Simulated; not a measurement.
Results of a calculation; reference values are marked as such.
All-electron atom: the iodine ion I+ in [Kr] 4d10 5s2 5p4 (the NIST ground configuration). Code: a radial shooting solver on a logarithmic mesh with Libxc functionals. Model: Dirac Kohn-Sham, PBE, spin-unpolarised, spherical densities, finite nucleus; open shells are shared between the two j in proportion to 2j + 1; Fermi nuclear charge, rms radius 4.75 fm.

Normalised radial functions P(r) = r R(r) (large component), r in bohr:

r,4p1/2,4d3/2
0.003437,0.0170,0.0001
0.003969,0.0209,0.0002
0.004547,0.0256,0.0003
0.005252,0.0316,0.0004
0.006065,0.0392,0.0006
0.007004,0.0487,0.0008
0.008089,0.0603,0.0012
0.009342,0.0747,0.0018
0.01079,0.0923,0.0026
0.01236,0.1123,0.0037
0.01428,0.1377,0.0054
0.01649,0.1677,0.0079
0.01904,0.2027,0.0114
0.02199,0.2426,0.0164
0.02539,0.2869,0.0235
0.02933,0.3342,0.0335
0.0336,0.3797,0.0463
0.0388,0.4252,0.0647
0.04481,0.4631,0.0892
0.05176,0.4867,0.1215
0.05977,0.4882,0.1628
0.06903,0.4587,0.2142
0.07972,0.3903,0.2759
0.09134,0.2849,0.3426
0.1055,0.1296,0.4191
0.1218,-0.0637,0.4959
0.1407,-0.2781,0.5640
0.1625,-0.4861,0.6115
0.1876,-0.6514,0.6241
0.2167,-0.7343,0.5871
0.2483,-0.7057,0.4956
0.2867,-0.5441,0.3333
0.3311,-0.2530,0.1073
0.3824,0.1328,-0.1667
0.4417,0.5522,-0.4612
0.5101,0.9308,-0.7406
0.5891,1.1996,-0.9672
0.6749,1.3113,-1.1038
0.7794,1.2721,-1.1499
0.9001,1.1020,-1.0972
1.04,0.8578,-0.9660
1.201,0.6004,-0.7875
1.387,0.3769,-0.5949
1.601,0.2110,-0.4159
1.835,0.1089,-0.2751
2.119,0.0473,-0.1628
2.447,0.0176,-0.0871
2.826,0.0055,-0.0416
3.263,0.0014,-0.0174
3.769,0.0003,-0.0063
4.353,0.0000,-0.0019
4.987,0.0000,-0.0005
5.759,0.0000,-0.0001
6.651,0.0000,0.0000
7.681,0.0000,0.0000

4p1/2: eigenvalue -144.62 eV, 2 radial nodes at r = 0.116, 0.365 bohr, <r> = 0.773 bohr, 90 % of the charge inside 1.13 bohr. 4d3/2: eigenvalue -60.782 eV, 1 radial node at r = 0.351 bohr, <r> = 0.914 bohr, 90 % of the charge inside 1.39 bohr.

Run time: the calculation behind this needed 0.12 s (wall time) on one thread (processor not recorded).
